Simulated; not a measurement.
Computed with an electronic-structure code on PBE0-D4/def2-TZVP structures; ΔE is electronic, products minus reactants. CCSD(T)/CBS adds triple-zeta CCSD(T) − MP2 to the extrapolated MP2 energy (def2 sets, frozen cores). This one scheme is used for every species. Each species was taken in one conformer, which may not be the lowest.

Reaction (formal hydrolysis of a C–C bond): `CCC[S][AlH2]` + H₂O → `CCO` + `C[S][AlH2]`

```csv
species,CCSD(T)/CBS(def2) energy (Eh)
`CCC[S][AlH2]`,-759.39600
H₂O,-76.37941
`CCO`,-154.88256
`C[S][AlH2]`,-680.87163
```

**Question.** Work out ΔE.

**Answer.** ΔE = (-154.88256) + (-680.87163) − (-759.39600) − (-76.37941) = 0.02122 Eh = +0.58 eV.

Largest T1 diagnostic among the species: 0.011.

In def2-TZVPP, CCSD(T) changes the Hartree–Fock value by +0.21 eV (the triples alone add +0.02 eV) and MP2 changes it by +0.29 eV. From PBE to PBE0 (25 % exact exchange), in def2-TZVPP and without D4, ΔE moves by +0.03 eV. The D4 term adds +0.10 eV with B3LYP and +0.06 eV with PBE0; it sums over pairs of atoms, weighted by their polarisabilities, and B3LYP, whose exchange is more repulsive, gets the larger term.

B3LYP here is the variant with VWN-RPA as its local correlation; programs differ in this.

Wall times of runs on species here (3 to 14 atoms): PBE0-D4/def2-TZVPP single point (4 runs), 0.2 to 4.9 s each on 2 to 4 threads; PBE0-D4/def2-TZVP vibrational analysis (3 runs), 0.8 to 95 s each on 2 threads. They ran on AMD EPYC 7R13 or Arm Neoverse V1 (where recorded). Some hosts were shared, so the times are rough. The program was a development build.
